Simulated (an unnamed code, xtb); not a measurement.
CH5GaSn: which of two structures lies lower

We compare a, `[CH3][GaH][SnH]`, a singlet, with b, a singlet given by its coordinates. Both are isolated molecules in the gas phase, relaxed with PBE0-D3(BJ)/def2-SVP; the shapes shown needn't be the lowest conformers.

a (Å):

```yaml
atoms:
  - { symbol: C, position_ang: [0.6932, -0.0646, 0.4311] }
  - { symbol: Ga, position_ang: [0.8721, 1.5258, -0.7422] }
  - { symbol: Sn, position_ang: [0.5795, 1.5665, -3.4008] }
  - { symbol: H, position_ang: [-0.0557, 0.1402, 1.2134] }
  - { symbol: H, position_ang: [0.4078, -0.9816, -0.1025] }
  - { symbol: H, position_ang: [1.6545, -0.2401, 0.9425] }
  - { symbol: H, position_ang: [1.2026, 2.8838, 0.0231] }
  - { symbol: H, position_ang: [-1.1283, 1.8979, -2.9785] }
```

b (Å):

```csv
atom,x (Å),y (Å),z (Å)
C,-0.9720,-0.2530,-0.6699
Ga,0.7921,-0.8687,1.5197
Sn,0.3385,1.4956,-0.1146
H,0.1220,0.9227,1.6937
H,-2.0131,0.0897,-0.5693
H,-0.9104,-1.2233,-0.1323
H,-0.7699,-0.4738,-1.7290
H,1.7061,0.2049,0.2156
```

Close contacts (Å): C1–Sn3 2.25, Ga2–Sn3 2.91, C1–H5 1.10, C1–H6 1.11, C1–H7 1.10, Ga2–H4 1.92, Ga2–H8 1.92, Sn3–H4 1.91, Sn3–H8 1.91.

Question: Estimate which is lower in electronic energy at CCSD(T)/def2-TZVP, and by roughly how much.

Answer: The CCSD(T)/def2-TZVP calculation puts structure b lower, by 19.7 kJ/mol.

Level by level:

| level | geometry | E(b) − E(a) (kJ/mol) | departure from the last row (kJ/mol) | job, with rough time for the two |
| --- | --- | --- | --- | --- |
| PBE0-D3(BJ)/def2-SVP | PBE0-D3(BJ)/def2-SVP | −27.7 | −8.0 | optimisation, 56 s |
| HF/def2-TZVP | PBE0-D3(BJ)/def2-SVP | +17.1 | +36.8 | part of the CCSD(T) run |
| MP2/def2-TZVP | PBE0-D3(BJ)/def2-SVP | −17.7 | +2.0 | part of the CCSD(T) run |
| CCSD(T)/def2-TZVP | PBE0-D3(BJ)/def2-SVP | −19.7 |  | single point, 44 s |

HF/def2-TZVP puts the two in the other order. The largest departure from CCSD(T)/def2-TZVP is that of HF/def2-TZVP, 36.8 kJ/mol. Levels run at GFN2-xTB geometries aren't shown.

With harmonic frequencies from PBE0-D3(BJ)/def2-SVP (ideal gas, rigid rotor, one conformer each, 400 K, 1 atm): on the last row, ΔE + ΔZPE = −15.8, ΔH = −20.2, ΔG = −7.8 kJ/mol.

The correlated steps freeze 14 core orbitals; the filled d shell of Ga and Sn is correlated, in a basis made for valence electrons. Atoms past krypton carry core potentials in the def2 sets and no spin–orbit term is included. Mirror images aren't counted in ΔG. Run with the unnamed code; the last row on 2 threads of Intel(R) Xeon(R) 6975P-C (Granite Rapids) on a shared host.
